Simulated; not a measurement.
Problem. Ra II, configuration [Rn] 7s1. Calculated with a radial shooting solver on a logarithmic mesh with Libxc functionals: scalar-relativistic Kohn-Sham, r2SCAN, spin-unpolarised, spherical densities, finite nucleus; meta-GGA in the generalised Kohn-Sham scheme; Fermi nuclear charge, rms radius 5.7211 fm. Some entries of the table are withheld. Estimate them.

orbital  occ.  eigenvalue (eV)  <r^2> (bohr^2)  <r> (bohr)
1s          2        -104247.7       0.0002964     0.01457
2s          2              (1)        0.004452     0.06119
2p          6        -16181.38        0.003897     0.05640
3s          2        -4780.475         0.02849         (2)
3p          6        -3929.625         0.03010      0.1610
3d         10        -3137.128         0.02503      0.1463
4s          2        -1185.442             (3)      0.3438
4p          6        -905.9549          0.1540      0.3683
4d         10        -605.3983          0.1698      0.3841
4f         14        -281.1249          0.1773      0.3878
5s          2        -252.1367          0.6016      0.7337
5p          6              (4)          0.7667      0.8263
5d         10         -76.4632           1.131      0.9958
6s          2         -41.6108           3.171         (5)
6p          6         -22.8087           4.877         (6)
7s          1          -7.5312           21.67       4.405
6d          0          -5.8060           14.80       3.563
7p          0          -4.3497           33.11       5.462

Solution. 
(1) 2s eigenvalue (eV): -19198.20
(2) 3s <r> (bohr): 0.1577
(3) 4s <r^2> (bohr^2): 0.1333
(4) 5p eigenvalue (eV): -168.8153
(5) 6s <r> (bohr): 1.683
(6) 6p <r> (bohr): 2.080

Cost: the calculation behind this took 0.15 s on one thread (processor not recorded).
